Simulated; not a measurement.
Pu61+, 33 electrons, occupied as [Ar] 3d10 4s2 4p3 (the NIST ground configuration).

All-electron calculation, Dirac Kohn-Sham, LB94 model potential, spin-unpolarised, spherical densities, finite nucleus; open shells fill j = l - 1/2 first; Fermi nuclear charge, rms radius 5.8948 fm. Program: a radial shooting solver on a logarithmic mesh with Libxc functionals.

Energy parts (eV):
| part | energy |
|---|---|
| kinetic | 914571.83 |
| electron-nucleus | -1747210.11 |
| Hartree | 119784.59 |
(The LB94 potential has no energy functional, so no total or exchange-correlation energy is given.)

Orbitals (lengths in bohr, moments of r in powers of bohr; <r^-3> diverges for s and p1/2):
orbital  occ.  eigenvalue (eV)  <r^-3>  small-component weight
1s1/2       2        -125960.6       -                1.34e-01
2s1/2       2        -26722.35       -                3.18e-02
2p1/2       2        -25974.54       -                3.21e-02
2p3/2       4        -21668.89   38590                2.69e-02
3s1/2       2        -9376.638       -                1.13e-02
3p1/2       2        -9037.366       -                1.13e-02
3p3/2       4        -8004.342   10070                9.80e-03
3d3/2       4        -7474.278    1806                9.65e-03
3d5/2       6        -7263.385    1373                9.29e-03
4s1/2       2        -4588.222       -                5.17e-03
4p1/2       2        -4438.753       -                5.12e-03
4p3/2       1        -4079.508    3643                4.62e-03
4d3/2       0        -3854.107   660.1                4.47e-03
4d5/2       0        -3779.519   494.0                4.36e-03
5s1/2       0        -2729.020       -                2.97e-03

The highest occupied level is 4p3/2 at -4079.5 eV. Summed over all electrons, <r^2> = 0.8602 bohr^2, which gives a Langevin (diamagnetic) susceptibility term of -0.681 x 10^-6 cm^3/mol.

Time and hardware: the run behind this needed 0.1 s on one thread (processor not recorded).
